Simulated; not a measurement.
All-electron atom: No13+ in [Hg] 5f7 6p1 7p1 (not the ground configuration). All-electron calculation, Dirac Kohn-Sham, PBE, spin-unpolarised, spherical densities, finite nucleus; open shells are shared between the two j in proportion to 2j + 1; Fermi nuclear charge, rms radius 5.9 fm (estimated from 0.836 A^(1/3) + 0.57 fm). Program: a radial shooting solver on a logarithmic mesh with Libxc functionals.

Spin-orbit splittings of the eigenvalues, e(l+1/2) - e(l-1/2), with zeta = 2 splitting/(2l+1) and mean radii in bohr:

2p: occ. 6; splitting (eV) 6486; zeta (eV) 4324; <r> j=l-1/2 0.03804; <r> j=l+1/2 0.04974
3p: occ. 6; splitting (eV) 1534; zeta (eV) 1023; <r> j=l-1/2 0.1168; <r> j=l+1/2 0.1377
3d: occ. 10; splitting (eV) 290.0; zeta (eV) 116.0; <r> j=l-1/2 0.1180; <r> j=l+1/2 0.1240
4p: occ. 6; splitting (eV) 420.9; zeta (eV) 280.6; <r> j=l-1/2 0.2664; <r> j=l+1/2 0.3057
4d: occ. 10; splitting (eV) 73.89; zeta (eV) 29.55; <r> j=l-1/2 0.2988; <r> j=l+1/2 0.3099
4f: occ. 14; splitting (eV) 20.81; zeta (eV) 5.946; <r> j=l-1/2 0.2914; <r> j=l+1/2 0.2967
5p: occ. 6; splitting (eV) 113.4; zeta (eV) 75.57; <r> j=l-1/2 0.5567; <r> j=l+1/2 0.6340
5d: occ. 10; splitting (eV) 17.42; zeta (eV) 6.967; <r> j=l-1/2 0.6794; <r> j=l+1/2 0.7027
5f: occ. 7; splitting (eV) 3.518; zeta (eV) 1.005; <r> j=l-1/2 0.8235; <r> j=l+1/2 0.8361
6p: occ. 1; splitting (eV) 30.13; zeta (eV) 20.09; <r> j=l-1/2 1.122; <r> j=l+1/2 1.257
7p: occ. 1; splitting (eV) 11.74; zeta (eV) 7.830; <r> j=l-1/2 1.971; <r> j=l+1/2 2.145

The run behind this took 0.18 s of wall time on one thread (processor not recorded).
